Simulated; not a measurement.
The numbers below are computed, except where a source is named.
All-electron atom: Ru in [Kr] 4d(up 4.25, down 2.75) 5s(up 0.5, down 0.5) (fractional occupations, a model configuration).

Code: a radial shooting solver on a logarithmic mesh with Libxc functionals. Model: non-relativistic Kohn-Sham, TPSS, spin-polarised, spherical densities, point nucleus; meta-GGA in the generalised Kohn-Sham scheme; relativity is left out, which matters for an element this heavy.

Energy parts (eV):
total: -120911.890
kinetic: 120857.261
electron-nucleus: -287865.903
Hartree: 49661.505
exchange-correlation: -3564.753

Orbitals (lengths in bohr, moments of r in powers of bohr):
orbital  occ.  eigenvalue (eV)      <r>
1s up       1        -21356.66  0.03462
1s down     1        -21356.67  0.03462
2s up       1        -3015.106   0.1508
2s down     1        -3014.919   0.1508
2p up       3        -2787.419   0.1291
2p down     3        -2787.278   0.1291
3s up       1        -530.4570   0.4143
3s down     1        -530.3828   0.4143
3p up       3        -440.9541   0.4081
3p down     3        -440.8508   0.4081
3d up       5        -277.1841   0.3838
3d down     5        -276.9950   0.3838
4s up       1         -72.5745    1.051
4s down     1         -71.5950    1.049
4p up       3         -46.1045    1.143
4p down     3         -45.0600    1.142
4d up    4.25          -5.9147    1.659
4d down  2.75          -4.9127    1.694
5s up     0.5          -3.8928    3.498
5s down   0.5          -3.5156    3.613

The highest occupied level is 5s down at -3.516 eV. The electron density at the nucleus is 5.958e+04 e/bohr^3. Spin moment in Bohr magnetons: 1.5.

Time and hardware: the run behind this took 0.21 s on one thread (processor not recorded).
